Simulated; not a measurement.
Program: an electronic-structure code.

Input file:

```yaml
crystal:
  periodic: [false, false, false]
  atoms:
    - { symbol: Zr, position_ang: [-0.037567, -0.032171, 0.105836] }
    - { symbol: F, position_ang: [0.008625, 0.278906, 2.015924] }
    - { symbol: "N", position_ang: [1.849555, -0.126104, -0.770518] }
    - { symbol: H, position_ang: [2.399314, 0.637791, -0.954026] }
    - { symbol: H, position_ang: [1.863268, -0.725546, -1.520636] }
    - { symbol: O, position_ang: [-1.05247, 1.381446, -0.676783] }
    - { symbol: H, position_ang: [-1.293896, 1.829982, -1.452802] }
    - { symbol: O, position_ang: [-0.738629, -1.763198, -0.201205] }
    - { symbol: H, position_ang: [0.112433, 0.067829, 0.105836] }
basis:
  gaussian: { orbitals: def2-SVP }
hamiltonian:
  xc: hf
md:
  timestep: 1.0
  n_steps: 25
  ensemble: nvt_nose_hoover
  temperature: 300.0
  initial_velocities: maxwell_boltzmann
  seed: 823865
  nose_hoover: { tau: 1.0, chain_length: 1 }
```

Run as:

```bash
$ dft run input.yaml --threads 1 --pin off --max-ram 2048MiB --backend cpu --events-out ev --progress --plain --runs-dir out
```

Task: Is this a sound run?

Result: The last atom was typed 0.18 Å from the first. The program accepted the input, but its numbers aren't properties of this system. All steps were run.

```
md step     0: t =     0.00 fs  T =   300.0 K  F+E_penalty+E_count = -8856.52228687 eV  E_kin = 0.271446 eV  conserved = -8856.25084087 eV  (51 SCF iters)
md step     1: t =     1.00 fs  T =     0.0 K  F+E_penalty+E_count = -9578.22468101 eV  E_kin = 0.000000 eV  conserved = 24823.58653836 eV  (77 SCF iters)
md step     2: t =     2.00 fs  T =     0.0 K  F+E_penalty+E_count = -9578.29596196 eV  E_kin = 0.000000 eV  conserved = 24823.57792292 eV  (53 SCF iters)
md step     3: t =     3.00 fs  T =     0.0 K  F+E_penalty+E_count = -9578.33790658 eV  E_kin = 0.000000 eV  conserved = 24823.57380151 eV  (53 SCF iters)
md step     4: t =     4.00 fs  T =     0.0 K  F+E_penalty+E_count = -9578.36568193 eV  E_kin = 0.000000 eV  conserved = 24823.57170566 eV  (55 SCF iters)
md step     5: t =     5.00 fs  T =     0.0 K  F+E_penalty+E_count = -9578.38619183 eV  E_kin = 0.000000 eV  conserved = 24823.57058547 eV  (55 SCF iters)
md step     6: t =     6.00 fs  T =     0.0 K  F+E_penalty+E_count = -9578.40278062 eV  E_kin = 0.000000 eV  conserved = 24823.56995352 eV  (55 SCF iters)
md step     7: t =     7.00 fs  T =     0.0 K  F+E_penalty+E_count = -9578.41712860 eV  E_kin = 0.000000 eV  conserved = 24823.56957222 eV  (55 SCF iters)
md step     8: t =     8.00 fs  T =     0.0 K  F+E_penalty+E_count = -9578.43010249 eV  E_kin = 0.000000 eV  conserved = 24823.56932305 eV  (55 SCF iters)
md step     9: t =     9.00 fs  T =     0.0 K  F+E_penalty+E_count = -9578.44216120 eV  E_kin = 0.000000 eV  conserved = 24823.56914545 eV  (55 SCF iters)
md step    10: t =    10.00 fs  T =     0.0 K  F+E_penalty+E_count = -9578.45355482 eV  E_kin = 0.000000 eV  conserved = 24823.56900794 eV  (55 SCF iters)
md step    11: t =    11.00 fs  T =     0.0 K  F+E_penalty+E_count = -9578.46442462 eV  E_kin = 0.000000 eV  conserved = 24823.56889390 eV  (55 SCF iters)
md step    12: t =    12.00 fs  T =     0.0 K  F+E_penalty+E_count = -9578.47485413 eV  E_kin = 0.000000 eV  conserved = 24823.56879435 eV  (55 SCF iters)
md step    13: t =    13.00 fs  T =     0.0 K  F+E_penalty+E_count = -9578.48489568 eV  E_kin = 0.000000 eV  conserved = 24823.56870436 eV  (55 SCF iters)
md step    14: t =    14.00 fs  T =     0.0 K  F+E_penalty+E_count = -9578.49458436 eV  E_kin = 0.000000 eV  conserved = 24823.56862117 eV  (56 SCF iters)
md step    15: t =    15.00 fs  T =     0.0 K  F+E_penalty+E_count = -9578.50394536 eV  E_kin = 0.000000 eV  conserved = 24823.56854335 eV  (55 SCF iters)
md step    16: t =    16.00 fs  T =     0.0 K  F+E_penalty+E_count = -9578.51299870 eV  E_kin = 0.000000 eV  conserved = 24823.56846958 eV  (55 SCF iters)
md step    17: t =    17.00 fs  T =     0.0 K  F+E_penalty+E_count = -9578.52176044 eV  E_kin = 0.000000 eV  conserved = 24823.56839942 eV  (55 SCF iters)
md step    18: t =    18.00 fs  T =     0.0 K  F+E_penalty+E_count = -9578.53024458 eV  E_kin = 0.000000 eV  conserved = 24823.56833248 eV  (168 SCF iters)
md step    19: t =    19.00 fs  T =     0.0 K  F+E_penalty+E_count = -9578.53846366 eV  E_kin = 0.000000 eV  conserved = 24823.56826846 eV  (55 SCF iters)
md step    20: t =    20.00 fs  T =     0.0 K  F+E_penalty+E_count = -9578.54642916 eV  E_kin = 0.000000 eV  conserved = 24823.56820714 eV  (55 SCF iters)
md step    21: t =    21.00 fs  T =     0.0 K  F+E_penalty+E_count = -9578.55415169 eV  E_kin = 0.000000 eV  conserved = 24823.56814835 eV  (55 SCF iters)
md step    22: t =    22.00 fs  T =     0.0 K  F+E_penalty+E_count = -9578.56164122 eV  E_kin = 0.000000 eV  conserved = 24823.56809193 eV  (55 SCF iters)
md step    23: t =    23.00 fs  T =     0.0 K  F+E_penalty+E_count = -9578.56890713 eV  E_kin = 0.000000 eV  conserved = 24823.56803776 eV  (55 SCF iters)
md step    24: t =    24.00 fs  T =     0.0 K  F+E_penalty+E_count = -9578.57595830 eV  E_kin = 0.000000 eV  conserved = 24823.56798573 eV  (55 SCF iters)
md step    25: t =    25.00 fs  T =     0.0 K  F+E_penalty+E_count = -9578.58280338 eV  E_kin = 0.000000 eV  conserved = 24823.56793546 eV  (110 SCF iters)
Total energy: -9578.58280338 eV, -352.0064254277 hartree
Atom 0 at    -0.270795    -0.184450     0.109706 Å, force     1.880560     1.790668     2.677896 eV/Å
Atom 1 at     0.012693     0.277171     2.016801 Å, force    -0.030179    -0.207743    -0.066408 eV/Å
Atom 2 at     1.848799    -0.126606    -0.770073 Å, force    -0.398958     0.159356    -0.676361 eV/Å
Atom 3 at     2.447997     0.666045    -0.945870 Å, force     0.203368    -0.102746     0.225241 eV/Å
Atom 4 at     1.931522    -0.765180    -1.549834 Å, force     0.364771    -0.099075     0.085136 eV/Å
Atom 5 at    -1.057026     1.391885    -0.689739 Å, force    -0.589921     1.082527    -1.367539 eV/Å
Atom 6 at    -1.358926     1.854624    -1.448437 Å, force    -0.324945     0.125600     0.062049 eV/Å
Atom 7 at    -0.750032    -1.794881    -0.211087 Å, force    -1.094746    -2.741375    -0.939873 eV/Å
Atom 8 at    21.354365    14.212388     0.112083 Å, force    -0.009951    -0.007212    -0.000142 eV/Å
Dipole moment:     6.115350     4.172571    -1.033148 e Å
```

Run time: the run behind this (9 atoms in its input) needed 81 s of wall time on one thread of Intel Xeon Platinum 8488C (Sapphire Rapids), with a peak memory of 0.23 GiB. The host was shared with other jobs. The program was a development build.
